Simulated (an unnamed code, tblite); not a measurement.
Species of one formula, C4H2FeO4 (singlet), each relaxed with B3LYP-D4/def2-SVP in the unnamed code.

The xTB rows come from tblite. Correlated methods freeze 13 core orbitals; core or outer-core shells of Fe are correlated, in sets that lack core-valence functions.

A: At B2PLYP/def2-TZVP, RPA@PBE/def2-TZVP, MP2/def2-TZVP the test of the restricted singlet for broken spin symmetry was undecided. B: At B2PLYP/def2-TZVP, RPA@PBE/def2-TZVP, MP2/def2-TZVP the test of the restricted singlet for broken spin symmetry was undecided.

Other spin states weren't relaxed.

A: trans-FeH2(CO)4 (C4H2FeO4)

B: cis-FeH2(CO)4 (C4H2FeO4)

**Question.** Estimate their order by electronic energy at B2PLYP/def2-TZVP, counted from the lowest.

**Answer.** B (0.00) < A (0.50), in eV.

**Question.** Do the other levels pick the same lowest one?

**Answer.** All that were run do. Energies above each level's lowest (eV):

```
              level     A     B
           GFN1-xTB  0.07  0.00
           GFN2-xTB  0.24  0.00
       HF/def2-TZVP  0.31  0.00
    PBE-D4/def2-SVP  0.32  0.00
   PBE-D4/def2-TZVP  0.32  0.00
revPBE-D4/def2-TZVP  0.32  0.00
r2SCAN-D4/def2-TZVP  0.34  0.00
   PBE0-D4/def2-SVP  0.35  0.00
  PBE0-D4/def2-TZVP  0.34  0.00
   B2PLYP/def2-TZVP  0.50  0.00
  RPA@PBE/def2-TZVP  0.40  0.00
      MP2/def2-TZVP  0.63  0.00
```
Point groups (tolerance 0.1 Å): A D2d, B C2v. A and B have the same bonds, so they are conformers or stereoisomers.

Timing: on Arm Neoverse V1, MP2/def2-TZVP single point in the unnamed code (2 runs), 10 to 11 s each on 4 threads. The times give a sense of scale. The hosts were shared with other jobs. The unnamed code was a development build.
